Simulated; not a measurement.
Consider the ligand exchange at the Si–Cl bond: `C=C[SiH2]Cl` + NH₃ → `C=C[SiH2]N` + HCl.

Calculated with an electronic-structure code (gas phase, PBE0-D4/def2-TZVP geometries, no zero-point term in ΔE). CCSD(T)/CBS adds triple-zeta CCSD(T) − MP2 to the extrapolated MP2 energy (def2 sets, frozen cores). This one scheme is used for every species. DFT in def2-TZVPP. HSE06 is defined as in plane-wave codes. Each species was taken in one conformer, which may not be the lowest.

(1) Is it downhill or uphill in electronic energy at CCSD(T)/CBS, and by how much? (An estimate is asked.)

(2) What do these levels give: LDA (SPW92), revPBE-D4, BLYP-D4, r2SCAN-D4, B97M-V, HSE06-D4, B2PLYP, PBE-QIDH, r2SCAN0, BHLYP, CCSD(T)/def2-SVP, CCSD/CBS(def2)? (An estimate is asked.)

Largest T1 diagnostic among the species: 0.011.

Results:

(1) The calculation gave: Uphill: ΔE = +12.7 kcal/mol.

(2) The program gave: LDA (SPW92) 10.9, revPBE-D4 13.0, BLYP-D4 12.3, r2SCAN-D4 12.9, B97M-V 13.2, HSE06-D4 13.1, B2PLYP 12.5, PBE-QIDH 12.9, r2SCAN0 12.9, BHLYP 12.3, CCSD(T)/def2-SVP 11.5, CCSD/CBS(def2) 12.6 kcal/mol.

Leaving LDA and LC-ωPBE aside and taking each functional with its dispersion term where it has one, the values, not all of them listed here, spread over 1.8 kcal/mol, from CAM-B3LYP-D4 to B97M-V. LDA lies −2.4 kcal/mol from PBE without D4. At CCSD(T), def2-SVP lies −1.2 kcal/mol from the extrapolated value and def2-TZVPP −0.8 kcal/mol.

Wall-clock times of runs on species here (2 to 11 atoms): LC-wPBE/def2-TZVPP single point, 0.75 s; PBE0-D4/def2-TZVPP single point (4 runs), 0.2 to 6.5 s each; B97M-V/def2-TZVPP single point (4 runs), 0.7 to 21 s each; PBE0-D4/def2-TZVP vibrational analysis (4 runs), 1.5 s to 5.3 min each. They ran on 2 threads of AMD EPYC 7R13 (where recorded). Some hosts were shared, so the times are rough. The program was a development build.
